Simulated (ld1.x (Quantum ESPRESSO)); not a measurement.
Scattering properties, PAW potential for neptunium

```json
{
  "Element": "neptunium (Np)",
  "Generator": "ld1.x (Quantum ESPRESSO) 7.5",
  "Type": "PAW",
  "Functional": "LDA (PZ)",
  "Relativity": "scalar-relativistic",
  "Frozen core": "[Xe] 4f14",
  "Valence charge": "25",
  "Reference configuration": "5d10 5f4 6s2 6p6 6d1 7s2 7p0",
  "Partial waves": "6s (bound): rcut 1.80, rcutus 2.00 bohr; 7s (bound): rcut 1.80, rcutus 2.00 bohr; 6p (bound): rcut 2.65, rcutus 3.35 bohr; 7p (bound, empty): rcut 2.65, rcutus 3.35 bohr; 5d (bound): rcut 1.30, rcutus 1.65 bohr; 6d (bound): rcut 1.30, rcutus 1.65 bohr; 5f (bound): rcut 1.70, rcutus 1.80 bohr; 5f channel at 4.7 Ry: rcut 1.70, rcutus 1.80 bohr",
  "Local potential": "all-electron potential smoothed inside 2.05 bohr (lloc = -2)",
  "Core correction": "a·sin(br)/r model core inside 1.04 bohr",
  "Augmentation charge": "PSQ, inside the norm-conserving radii"
}
```

The phase is arctan(r·u′/u) with u = r·R(r), unwrapped; energies in Ry, scanned from -10 to 5 Ry. A pole is an energy at which the radial function vanishes at the test radius. The pseudo phase is shifted by a multiple of π to meet the all-electron one at the reference energy, and phase errors are pseudo minus all-electron; the curves can meet again beyond the range given. Levels narrower than the energy grid can be missing from the lists of poles. n/a: not evaluated, since a narrow level or a reset projector energy made the automatic matching unsafe.

Task: For each channel, where are the poles, and over which energies does the pseudopotential scatter like the atom?

Result:

```csv
channel,radius (bohr),reference energy (Ry),"poles, all-electron","poles, pseudo",unbroken range about the reference energy with phases within 0.05 rad,phase error 1 Ry above the reference energy (rad)
s,3.66,-0.33,0.85,0.85,n/a,n/a
p,3.66,-0.09,"-1.72, 2.05","-1.72, 2.06",-3.4 to 3.5,-0.007
d,3.66,-0.18,"0.27, 3.96","0.27, 3.98",the whole range,+0.001
f,3.66,-0.32,"-0.29, 2.47","-0.29, 2.47",the whole range,+0.003
```

The ghost test of this file was not conclusive. Its overlap operator is not positive definite in a basis up to 400 Ry (lowest eigenvalue p -0.15), so the file is unfit for use: the generalised eigenproblem breaks down once the basis is large enough, and its test numbers describe a broken file.

Phases in the f channel:

```tsv
E (Ry)	all-electron	pseudo
-10.00	1.486	1.486
-9.52	1.484	1.484
-9.04	1.482	1.482
-8.56	1.479	1.479
-8.08	1.477	1.477
-7.60	1.474	1.474
-7.12	1.471	1.471
-6.64	1.468	1.468
-6.16	1.464	1.464
-5.68	1.460	1.460
-5.20	1.455	1.455
-4.72	1.450	1.450
-4.24	1.443	1.443
-3.76	1.436	1.436
-3.28	1.427	1.427
-2.80	1.417	1.417
-2.32	1.404	1.404
-1.84	1.386	1.386
-1.36	1.361	1.361
-0.88	1.319	1.319
-0.40	1.022	1.022
0.08	-1.886	-1.886
0.56	-2.125	-2.123
1.04	-3.211	-3.200
1.52	-4.368	-4.365
2.00	-4.610	-4.609
2.48	-4.714	-4.713
2.96	-4.792	-4.791
3.44	-4.886	-4.885
3.92	-5.097	-5.096
4.40	-6.426	-6.424
4.88	-7.528	-7.528
```

The calculation behind this took 1.7 s of wall time on one thread (processor not recorded).
